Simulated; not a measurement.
Consider the cleavage of the Si–Sn bond: `[SnH3][SiH]1CO1` + `SS` → `SS[SiH]1CO1` + `[SnH4]`.

Gas-phase electronic energies from the program, PBE0-D4/def2-TZVP geometries. CCSD(T)/CBS adds triple-zeta CCSD(T) − MP2 to the extrapolated MP2 energy (def2 sets, frozen cores). This one scheme is used for every species. Functionals use def2-TZVPP. B3LYP here is the variant with VWN-RPA as its local correlation; programs differ in this. Elements past krypton have def2 core potentials. For Sn outer-core shells are correlated without core-valence functions, which leaves a few kJ/mol of doubt a bond. One conformer a species, not always the lowest.

```tsv
level	ΔE (kcal/mol)	difference from CCSD(T)/CBS
BLYP-D4	-10.0	-0.8
PBE0-D4	-9.3	-0.1
r2SCANh-D4	-10.4	-1.2
PBE-QIDH	-10.1	-0.9
PBE0	-8.4	0.8
B3LYP	-8.4	0.8
HF/def2-SVP	-9.5	-0.3
MP2/def2-TZVPP	-11.3	-2.1
CCSD(T)/def2-TZVPP	-10.3	-1.1
HF/CBS(def2)	-10.1	-0.9
CCSD(T)/CBS	-9.2	0
```

(1) What do rigid-rotor, harmonic-oscillator terms from PBE0-D4/def2-TZVP frequencies (298.15 K, 1 bar) make of the CCSD(T)/CBS value? (An estimate is asked.)

Largest T1 diagnostic among the species: 0.015.

Results:

(1) The program gave: ΔZPE = -0.7 kcal/mol, ΔH = -10.0 kcal/mol, ΔS = -29 J/(mol·K), ΔG = -7.9 kcal/mol.

The D4 term adds −1.7 kcal/mol with B3LYP and −0.9 kcal/mol with PBE0; it sums over pairs of atoms, weighted by their polarisabilities, and B3LYP, whose exchange is more repulsive, gets the larger term. Leaving LDA and LC-ωPBE aside and taking each functional with its dispersion term where it has one, the values, not all of them listed here, spread over 3.8 kcal/mol, from B97M-V to PBE-D4. LDA lies −1.7 kcal/mol from PBE without D4. From BLYP to BHLYP (50 % exact exchange), in def2-TZVPP and without D4, ΔE moves by −1.8 kcal/mol.

CCSD(T)/CBS has its own doubt, a few kJ/mol and more with outer-core shells, so smaller differences from it don't rank the levels.

Wall times of runs on species here (4 to 10 atoms): BLYP-D4/def2-TZVPP single point (4 runs), 0.5 to 2.6 s each; LC-wPBE/def2-TZVPP single point (4 runs), 0.75 to 3.3 s each; CCSD(T)/def2-SVP single point (4 runs), 0.2 to 4.3 s each; r2SCANh-D4/def2-TZVPP single point (4 runs), 1.1 to 7.5 s each; PBE0-D4/def2-TZVP relaxation (4 runs), 2.6 to 49 s each; PBE0-D4/def2-TZVP vibrational analysis (4 runs), 11 s to 2.8 min each. They ran on 2 to 4 threads of various AMD EPYC, Arm Neoverse and Intel Xeon processors (where recorded). Some hosts were shared, so the times are rough. The program was a development build.
